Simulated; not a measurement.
Reactions of Cl$_{4}$H$_{3}$NSi$_{2}$ (`Cl[SiH2]N[Si](Cl)(Cl)Cl`).

Program: an electronic-structure code. Geometries: PBE0-D4/def2-TZVP. ΔE: electronic, gas phase. CBS: MP2 limit from def2 TZ/QZ plus the TZ coupled-cluster correction, frozen cores. This one scheme is used for every species. DFT in def2-TZVPP. Each species was taken in one conformer, which may not be the lowest.

| reaction | ωB97X-V (kJ/mol) | PBE-D4 (kJ/mol) | MP2/CBS(def2) (kJ/mol) | r2SCAN-D4 (kJ/mol) |
| --- | --- | --- | --- | --- |
| `Cl[SiH2]N[Si](Cl)(Cl)Cl` + `S[Si](Cl)(Cl)Cl` → `Cl[SiH2]S[Si](Cl)(Cl)Cl` + `N[Si](Cl)(Cl)Cl` | 2 | -8 | -3 | -2 |
| `Cl[SiH2]N[Si](Cl)(Cl)Cl` + `C=CN[SiH2]Cl` → `C=CN([SiH2]Cl)[SiH2]Cl` + `N[Si](Cl)(Cl)Cl` | 11 | 12 | 8 | 13 |
| `Cl[SiH2]N[Si](Cl)(Cl)Cl` + H₂ → `[SiH3]Cl` + `N[Si](Cl)(Cl)Cl` | 45 | 46 | 59 | 49 |
| `Cl[SiH2]N[Si](Cl)(Cl)Cl` → `N[Si](Cl)(Cl)Cl` + `[SiH]Cl` | 271 | 251 | 285 | 275 |
| `Cl[SiH2]N[Si](Cl)(Cl)Cl` + `NC[SiH3]` → `[SiH3]CN[SiH2]Cl` + `N[Si](Cl)(Cl)Cl` | -1 | -2 | 0 | -2 |
| `Cl[SiH2]N[Si](Cl)(Cl)Cl` + PH₃ → `P[SiH2]Cl` + `N[Si](Cl)(Cl)Cl` | 46 | 34 | 50 | 42 |
| `Cl[SiH2]N[Si](Cl)(Cl)Cl` + `S[SiH](Cl)Cl` → `Cl[SiH2]S[SiH](Cl)Cl` + `N[Si](Cl)(Cl)Cl` | 2 | -8 | -2 | -2 |

Q: Give the CCSD(T)/CBS values in the same order. (Best estimate.)

A: the program gave: 2, 9, 50, 264, 1, 48, 2 kJ/mol.

Largest T1 diagnostic: 0.013, for `[SiH]Cl`.

Wall times of runs on species here: PBE0-D4/def2-TZVP vibrational analysis (11 runs), 0.15 s to 1.9 min each. They ran on 2 to 4 threads of Arm Neoverse V1 or Arm Neoverse V2 (where recorded), plus one NVIDIA H100 GPU for one of the runs. Some shared hosts and GPUs; development build.
